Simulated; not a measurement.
Program: an electronic-structure code.

Input file:

```yaml
crystal:
  periodic: [false, false, false]
  atoms:
    - { symbol: Ga, position_ang: [0.01335, -0.127032, 0.038657] }
    - { symbol: H, position_ang: [-0.375981, 1.233562, 0.716512] }
    - { symbol: Cl, position_ang: [2.126494, -0.474397, -0.496624] }
    - { symbol: Cl, position_ang: [-1.398316, -1.039214, -1.394735] }
    - { symbol: "N", position_ang: [-0.211739, -1.646585, 1.509178] }
    - { symbol: H, position_ang: [-0.88632, -2.264667, 1.024888] }
    - { symbol: Si, position_ang: [1.287739, -2.560107, 2.040382] }
    - { symbol: H, position_ang: [1.7851, -3.33536, 0.868274] }
    - { symbol: H, position_ang: [2.253269, -1.557831, 2.580593] }
    - { symbol: H, position_ang: [0.850521, -3.493007, 3.136969] }
    - { symbol: H, position_ang: [-0.717314, -1.245761, 2.314806] }
basis:
  gaussian: { orbitals: def2-SVP }
hamiltonian:
  xc: pbe
neb:
  order_check: false
  images: 1
  f_tol: 0.05
  max_iterations: 8
  climbing: false
  final_atoms:
    - { symbol: Ga, position_ang: [0.21988358, -0.84799398, -0.25978091] }
    - { symbol: H, position_ang: [-0.96904194, 1.04442659, 1.75190374] }
    - { symbol: Cl, position_ang: [1.94396193, 0.42791112, -0.3864382] }
    - { symbol: Cl, position_ang: [-1.43813607, -0.48577492, -1.58577134] }
    - { symbol: "N", position_ang: [0.14792716, -2.27178383, 0.88208439] }
    - { symbol: H, position_ang: [-0.73303318, -2.79440377, 0.8180161] }
    - { symbol: Si, position_ang: [1.3556316, -2.85590799, 2.0222937] }
    - { symbol: H, position_ang: [1.72296349, -4.29052672, 1.74115699] }
    - { symbol: H, position_ang: [2.56535902, -1.98165967, 1.86858261] }
    - { symbol: H, position_ang: [0.85830684, -2.7862077, 3.44447125] }
    - { symbol: H, position_ang: [-0.94701942, 0.33152187, 2.04238167] }
  initial_path: idpp
  optimiser: cg
```

Run as:

```bash
$ dft run input.yaml --threads 4 --pin off --max-ram 5120MiB --backend cpu --events-out ev --progress --plain --runs-dir out
```

Question: Does this input run?

Answer: The program refused the input.

```
Error: YAML parse error: error: line 38 column 14: unknown variant `cg`, expected one of quadratic_models, fire, lbfgs
  --> <input>:38:14
   |
36 |     - { symbol: H, position_ang: [-0.94701942, 0.33152187, 2.04238167] }
37 |   initial_path: idpp
38 |   optimiser: cg
   |              ^ unknown variant `cg`, expected one of quadratic_models, fire, lbfgs
```

The PBE/def2-SVP path search behind this (11 atoms in its input) lasted 0.03 s of wall time on 4 threads of Arm Neoverse V1. The host was shared, and the program was a development build.
